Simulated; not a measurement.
CH$_{2}$Cl, doublet, geometry from GFN2-xTB.

Here is a job for the program.
Input:
```yaml
crystal:
  periodic: [false, false, false]
  atoms:
    - {symbol: C, position_ang: [-1.09862696, 0.00303740, -0.02301348]}
    - {symbol: Cl, position_ang: [0.57686873, -0.00159488, 0.01208396]}
    - {symbol: H, position_ang: [-1.60478493, 0.94530203, -0.03926969]}
    - {symbol: H, position_ang: [-1.61022182, -0.93641342, -0.02807665]}
basis:
  gaussian:
    orbitals: STO-3G
hamiltonian:
  xc: r2scan
magnetization: {spin_polarized: true, initial_magnetization: 1}
```

Q: Estimate the number of basis functions that R2SCAN/STO-3G run with an electronic-structure code returns for this input.

A: 16

Q: What total energy does R2SCAN/STO-3G give?

A: -13439.8727 eV

Q: What <S^2> does R2SCAN/STO-3G give?

A: 0.755
